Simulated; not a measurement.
Results of a calculation; reference values are marked as such.
How relativity changes the ionisation of the plutonium ion Pu2+ ([Rn] 5f6) to Pu3+ ([Rn] 5f5). Spin-unpolarised spherical Kohn-Sham, LDA (Slater exchange, Perdew-Wang correlation), point nucleus unless stated (finite: rms radius 5.8948 fm), a radial shooting solver on a logarithmic mesh with Libxc functionals. A level marked "c x" has the speed of light scaled by that factor and shares open shells by 2j + 1; other Dirac levels either fill j = l - 1/2 first or share by 2j + 1.

level                               E(Pu2+) (hartree)  E(Pu3+) (hartree)  IE (eV)   HOMO  <r> HOMO (bohr)
non-rel.                                  -27002.0563        -27001.0372   27.732     5f            1.243
scalar-rel.                               -29555.7686        -29554.9636   21.905     5f            1.383
scalar-rel., finite nucleus               -29533.9677        -29533.1624   21.914     5f            1.383
Dirac, 2j+1 shares                        -29676.5643        -29675.7678   21.675  5f7/2            1.413
Dirac, low j first                        -29676.6940        -29675.8871   21.958  5f5/2            1.377
Dirac, 2j+1 shares, finite nucleus        -29654.2977        -29653.5008   21.686  5f7/2            1.412
Dirac, c x 0.85                           -31316.9671        -31316.2455   19.635  5f7/2            1.516
Dirac, c x 3                              -27234.7919        -27233.7986   27.029  5f7/2            1.258
Dirac, c x 10                             -27022.5429        -27021.5261   27.669  5f7/2            1.244

NIST Atomic Spectra Database: 21.1 eV (semi-empirical). The relativistic part of the total energy of Pu2+ is -2652 hartree (Dirac, 2j+1 shares, finite nucleus), 9.8 % of the non-relativistic value. Spin polarisation and multiplet splitting of open shells are left out at every level.

Beside tabulated values, note that relativity, absent from the non-relativistic runs, is large for the heavy elements, and spin-unpolarised runs miss the spin-polarisation part of the exchange energy of open shells, and scalar-relativistic runs lack spin-orbit coupling.

Run times: 18 timed runs behind this took 0.18 to 0.31 s of wall time each (median 0.28 s), on one thread (processor not recorded).
